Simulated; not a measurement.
Reactions of C₂H₅FGeO₂Si (`[OH][GeH2][C]#C[SiH](O)F`).

Isolated molecules relaxed with PBE0-D4/def2-TZVP; ΔE leaves out vibrations. CCSD(T)/CBS adds triple-zeta CCSD(T) − MP2 to the extrapolated MP2 energy (def2 sets, frozen cores). This one scheme is used for every species, atoms too. DFT in def2-TZVPP. No spin–orbit coupling; open shells (•) take unrestricted orbitals. Spin–orbit coupling would lower the free atoms: a little for C, F, O, Si; clearly for Ge. For Ge outer-core shells are correlated without core-valence functions, so the limit isn't a true one: a few kJ/mol of doubt a bond, and 10 to 20 or more in all where bonds break to atoms. Scalar relativity is left out up to krypton. Each species was taken in one conformer, which may not be the lowest.

```
                                                                            reaction  CCSD(T)/CBS(def2) (kcal/mol)
            `[OH][GeH2][C]#C[SiH](O)F` + CH₃NH₂ → `C[NH][GeH2][OH]` + `C#C[SiH](O)F`                           0.3
                 `[OH][GeH2][C]#C[SiH](O)F` + H–F → `O[SiH](F)F` + `C#[C][GeH2][OH]`                         -27.2
`[OH][GeH2][C]#C[SiH](O)F` + `[SH][GeH3]` → `O[SiH](F)[S][GeH3]` + `C#[C][GeH2][OH]`                             ?
                    `[OH][GeH2][C]#C[SiH](O)F` → 2 C• + F• + Ge• + 5 H• + 2 O• + Si•                        1142.1
                           `[OH][GeH2][C]#C[SiH](O)F` → `C#C[SiH](O)F` + `[OH][GeH]`                          28.9
                    `[OH][GeH2][C]#C[SiH](O)F` + H₂ → `O[SiH2]C#[C][GeH2][OH]` + H–F                             ?
               `[OH][GeH2][C]#C[SiH](O)F` + `BO` → `BO[SiH](O)F` + `C#[C][GeH2][OH]`                         -14.9
                  `[OH][GeH2][C]#C[SiH](O)F` + CH₄ → `CC#[C][GeH2][OH]` + `O[SiH2]F`                          16.2
```

Task: Fill in the missing values. (An estimate is asked.)

Result: the program gave: `[OH][GeH2][C]#C[SiH](O)F` + `[SH][GeH3]` → `O[SiH](F)[S][GeH3]` + `C#[C][GeH2][OH]`: -6.5 kcal/mol; `[OH][GeH2][C]#C[SiH](O)F` + H₂ → `O[SiH2]C#[C][GeH2][OH]` + H–F: +32.4 kcal/mol.

Largest T1 diagnostic: 0.016, for `[OH][GeH]`.

Wall times of runs on species here (2 to 12 atoms): PBE0-D4/def2-TZVPP single point (17 runs), 0.05 to 3.6 s each on 2 to 4 threads, plus one NVIDIA H100 GPU for 2 of the runs; CCSD(T)/def2-TZVPP single point (17 runs), 0.1 s to 3.5 min each on 2 to 4 threads, plus one NVIDIA H100 GPU for 2 of the runs; PBE0-D4/def2-TZVP relaxation (17 runs), 0.15 to 66 s each on 2 to 4 threads, plus one NVIDIA H100 GPU for 2 of the runs; PBE0-D4/def2-TZVP vibrational analysis (13 runs), 0.15 s to 2.5 min each on 2 to 4 threads. They ran on various AMD EPYC, Arm Neoverse and Intel Xeon processors (where recorded). Some hosts and some GPUs were shared, and the program was a development build.
